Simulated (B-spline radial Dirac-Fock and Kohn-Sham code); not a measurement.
2p1/2 emission of Bh⁶⁺

System: Bh⁶⁺, configuration 1s2 2s2 2p6 3s2 3p6 3d10 4s2 4p6 4d10 4f14 5s2 5p6 5d10 5f14 6s2 6p6 6d1 (predicted ground configuration).

Model: one-electron (LDA, Dirac) transition rates at Dirac-Fock energies. Program: a B-spline atomic structure program.

| line | multipole | energy (eV) | width (meV) | share (%) |
| --- | --- | --- | --- | --- |
| L2-L3 | M1 | 8282.6 | 3.05 | 0.0339 |
| Lη (L2-M1) | E1 | 23725.2 | 198 | 2.20 |
| L2-M3 | E2 | 26204.7 | 13.2 | 0.146 |
| Lβ1 (L2-M4) | E1 | 26939.7 | 6580 | 73.2 |
| Lγ5 (L2-N1) | E1 | 30195.9 | 57.1 | 0.635 |
| L2-N3 | E2 | 30987.9 | 4.44 | 0.0494 |
| Lγ1 (L2-N4) | E1 | 31343.7 | 1680 | 18.7 |
| L2-N6 | E2 | 31907.9 | 14.8 | 0.165 |
| L2-O1 | E1 | 32102.1 | 16.8 | 0.186 |
| Lγ6 (L2-O4) | E1 | 32502.1 | 404 | 4.50 |
| L2-P1 | E1 | 32633.7 | 3.85 | 0.0428 |
| L2-O6 | E2 | 32696.8 | 2.94 | 0.0327 |
| L2-P4 | E1 | 32740.6 | 5.84 | 0.0649 |

The listed lines hold 100.0 % of the radiative rate. The radiative width is 8.99 eV in the length form and 9.25 eV in the velocity form; the two differ because the transition energies are not eigenvalue differences of the potential that gave the orbitals.

Values without a named source are computed, but for edge energies of neutral atoms, which are taken from tables.
